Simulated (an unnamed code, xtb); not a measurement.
Isomers of C2H4Si2. Gas-phase values, no solvent. Strings in code marks are SMILES.

Quantity: electronic energy of isomers of C2H4Si2 relative to `C#C[SiH]=[SiH2]`, in eV. Both isomers are closed-shell singlets, and their solutions at levels 1 and 2 are stable.

Level 1: r2SCAN/cc-pVTZ // B3LYP-D3(BJ)/def2-TZVP (unnamed code)
Level 2: r2SCAN0/cc-pVTZ // B3LYP-D3(BJ)/def2-TZVP (unnamed code)
Level 3: GFN2-xTB (xtb)

| species | level 2 | level 3 |
|---|---|---|
| `[SiH2]=C=C=[SiH2]` | 0.66 | -0.044 |

**Question.** What does level 1 give for each?

**Answer.** 
- `[SiH2]=C=C=[SiH2]`: 0.51
